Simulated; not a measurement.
Reactions of CH$_{8}$BFSi$_{2}$ (`BC(F)[SiH2][SiH3]`).

Gas-phase electronic energies from the program, PBE0-D4/def2-TZVP geometries. CBS: MP2 limit from def2 TZ/QZ plus the TZ coupled-cluster correction, frozen cores. This one scheme is used for every species. For Ge outer-core shells are correlated without core-valence functions, which leaves a few kJ/mol of doubt a bond. Scalar relativity is left out up to krypton. Each species was taken in one conformer, which may not be the lowest.

(1) Order these by ΔE at CCSD(T)/CBS, lowest first. (Best estimate.)
A. `BC(F)[SiH2][SiH3]` + `[NH2][AlH][Cl]` → `[SiH3][NH][AlH][Cl]` + `BC(F)[SiH3]`
B. `BC(F)[SiH2][SiH3]` + `[CH3][GeH2][F]` → `[F][GeH2][SiH2][SiH3]` + `BC(C)F`
C. `BC(F)[SiH2][SiH3]` + `C#CO` → `BC(F)OC#C` + `[SiH3][SiH3]`
D. `BC(F)[SiH2][SiH3]` → `B[SiH2][SiH3]` + `[CH]F`
E. `BC(F)[SiH2][SiH3]` + `[SiH3][SiH2][GeH2][SiH2][SiH3]` → `[SiH3][SiH2][SiH2][GeH2][SiH2][SiH3]` + `BC(F)[SiH3]`
F. `BC(F)[SiH2][SiH3]` + `CB(Cl)CF` → `BCB(C)Cl` + `FC(F)[SiH2][SiH3]`

Largest T1 diagnostic: 0.018, for `[CH]F`.

## Answers

(1) A (-49.7 kJ/mol), F (-40.8 kJ/mol), E (-10.0 kJ/mol), B (+7.7 kJ/mol), C (+63.6 kJ/mol), D (+407.3 kJ/mol).

Wall-clock times of runs on species here: PBE0-D4/def2-TZVP vibrational analysis (10 runs), 5.5 s to 3.2 min each. They ran on 2 to 4 threads of various Arm Neoverse and Intel Xeon processors (where recorded). Some shared hosts; development build.
